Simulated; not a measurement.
Ts, configuration [Rn] 5f14 6d10 7p5 7d2 (a chosen configuration; the ground configuration is not known). All-electron calculation, Dirac Kohn-Sham, PBE, spin-unpolarised, spherical densities, point nucleus; open shells fill j = l - 1/2 first. Program: a radial shooting solver on a logarithmic mesh with Libxc functionals.

Radial electron density D(r) = 4 pi r^2 rho(r):

r (bohr),D(r) (e/bohr)
0.0007172,82.72
0.001012,110.1
0.001427,142.4
0.001997,176.1
0.002817,207.2
0.003973,226.3
0.005604,225.3
0.007842,205.8
0.01106,184.7
0.0156,191.3
0.02201,225.9
0.03105,236.6
0.04345,205.7
0.06129,214.9
0.08645,245.0
0.1219,188.2
0.1706,186.5
0.2407,167.5
0.3395,87.88
0.4789,84.13
0.6702,54.19
0.9453,29.23
1.333,15.18
1.881,6.201
2.632,2.775
3.713,1.108
5.237,0.4229
7.387,0.1605
10.34,0.03817
14.58,0.003761
20.57,0.0001073

D(r) has 5 maxima, at r = 0.00466, 0.0280, 0.0831, 0.195, 0.449 bohr, and minima at 0.0124, 0.0498, 0.143, 0.383 bohr, inside which lie 2.33, 10.42, 30.27, 63.87 electrons.

Time and hardware: the calculation behind this needed 0.24 s (wall time) on one thread (processor not recorded).
